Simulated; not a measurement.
The numbers below are computed, except where a source is named.
Species: Sc IV. Configuration: [Ar].

Level of theory: non-relativistic Kohn-Sham, PBE, spin-polarised, spherical densities, point nucleus (a radial shooting solver on a logarithmic mesh with Libxc functionals).

Energy parts (eV):
| part | energy |
|---|---|
| total | -20646.557 |
| kinetic | 20628.380 |
| electron-nucleus | -48298.298 |
| Hartree | 8053.343 |
| exchange-correlation | -1029.982 |

Orbitals (lengths in bohr, moments of r in powers of bohr; <r^-3> diverges for s and p1/2; r(max) is where P^2 peaks):
orbital  occ.  eigenvalue (eV)   r(max)  <r^-3>  <1/r>      <r^4>
1s          2        -4403.370  0.04836       -  20.53  0.0001355
2s          2        -502.7784   0.2859       -  4.250    0.03537
2p          6        -420.8961   0.2333   218.3  4.182    0.02856
3s          2         -85.7885   0.9261       -  1.317      2.665
3p          6         -64.5727   0.9583   25.68  1.206      3.766

The highest occupied level is 3p at -64.573 eV. Summed over all electrons, <r^2> = 12.56 bohr^2, which gives a Langevin (diamagnetic) susceptibility term of -9.95 x 10^-6 cm^3/mol.

The calculation behind this took 0.1 s on one thread (processor not recorded).
